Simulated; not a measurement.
Results of a calculation; reference values are marked as such.
Valence configurations of the hassium ion Hs3+ (all share [Rn]). Level of theory: Dirac Kohn-Sham, PBEsol, spin-unpolarised, spherical densities, point nucleus; open shells are shared between the two j in proportion to 2j + 1 (a radial shooting solver on a logarithmic mesh with Libxc functionals). Energies are relative to 5f14 6d4 7s1; eigenvalues in eV.

| valence | E (eV) | e(5f5/2) | e(5f7/2) | e(6d3/2) | e(6d5/2) | e(7p1/2) |
|---|---|---|---|---|---|---|
| 5f14 6d4 7s1 | 0.000 | -76.567 | -72.065 | -35.551 | -33.038 | - |
| 5f14 6d3.5 7s1.5 | 0.300 | -77.720 | -73.215 | -36.316 | -33.758 | - |
| 5f14 6d3 7s2 | 0.718 | -78.887 | -74.379 | -37.086 | -34.481 | - |
| 5f14 6d4 7p1 | 11.169 | -78.408 | -73.904 | -37.049 | -34.481 | -26.683 |
| 5f14 6d3 7s1 7p1 | 12.218 | -80.730 | -76.220 | -38.577 | -35.916 | -27.484 |
| 5f13 6d5 7s1 | 42.319 | -83.003 | -78.367 | -37.288 | -34.565 | - |
| 5f13 6d4 7s2 | 43.885 | -85.394 | -80.751 | -38.874 | -36.056 | - |
| 5f13 6d4 7s1 7p1 | 55.755 | -87.231 | -82.587 | -40.385 | -37.513 | -28.046 |
| 5f13 6d4 7p2 | 67.808 | -89.030 | -84.383 | -41.842 | -38.915 | -29.012 |
| 5f12 6d6 7p1 | 101.29 | -91.309 | -86.537 | -40.522 | -37.537 | -27.751 |

NIST lists [Rn] 5f14 6d4 7s1 as the ground configuration; this level of theory agrees among the configurations tried. The energies are those of spherical spin-averaged densities, not of single terms.

Run times: 10 timed runs behind this needed 0.22 to 0.24 s of wall time each (median 0.23 s), on one thread (processor not recorded).
